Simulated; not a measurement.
Species: neutral titanium. Configuration: [Ar] 3d2 4s2. Calculated with a radial shooting solver on a logarithmic mesh with Libxc functionals: scalar-relativistic Kohn-Sham, Wu-Cohen GGA, spin-polarised, spherical densities, finite nucleus; open shells are filled with parallel spins first; Fermi nuclear charge, rms radius 3.5921 fm.

Local quantities along the radius. ELF = 1/(1 + alpha^2) is the electron localisation function; alpha = (tau - tau_W)/tau_unif compares the Pauli kinetic energy density with that of the uniform gas (summed over spins). tau is taken from the large components.

```
   r/bohr * ELF (the largest magnitude, 1, reaches the edge; | marks zero)
 0.002631 |                                                      *
 0.003014 |                                                      *
 0.003481 |                                                      *
 0.003988 |                                                      *
 0.004606 |                                                      *
 0.005319 |                                                      *
 0.006094 |                                                      *
 0.007038 |                                                      *
 0.008064 |                                                      *
 0.009313 |                                                      *
  0.01067 |                                                      *
  0.01232 |                                                      *
  0.01423 |                                                      *
   0.0163 |                                                      *
  0.01883 |                                                      *
  0.02157 |                                                      *
  0.02491 |                                                      *
  0.02877 |                                                      *
  0.03296 |                                                      *
  0.03807 |                                                     *
  0.04361 |                                                     *
  0.05037 |                                                   *
  0.05817 |                                                *
  0.06664 |                                         *
  0.07697 |                               *
  0.08818 |                     *
   0.1018 |               *
   0.1167 |              *
   0.1347 |                 *
   0.1556 |                         *
   0.1783 |                                  *
   0.2059 |                                         *
   0.2359 |                                             *
   0.2724 |                                              *
   0.3146 |                                            *
   0.3605 |                                     *
   0.4163 |                     *
   0.4769 |         *
   0.5508 |      *
    0.631 |             *
   0.7288 |                              *
   0.8417 |                                          *
   0.9643 |                                             *
    1.114 |                                            *
    1.276 |                                        *
    1.473 |                              *
    1.702 |                 *
     1.95 |         *
    2.252 |       *
     2.58 |           *
    2.979 |                       *
     3.44 |                                    *
    3.942 |                                            *
    4.552 |                                               *
    5.215 |                                               *
    6.023 |                                              *
    6.901 |                                          *
    7.969 |                                  *
    9.204 |                    *
    10.54 |       *
    12.18 | *
```

On this mesh the ELF has minima near r = 0.12, 0.55, 2.3 bohr, which separate the shells, and maxima near 0.27 (0.85), 0.96 (0.83), 5.2 (0.87).

Run time: the run behind this needed 0.21 s of wall time on one thread (processor not recorded).
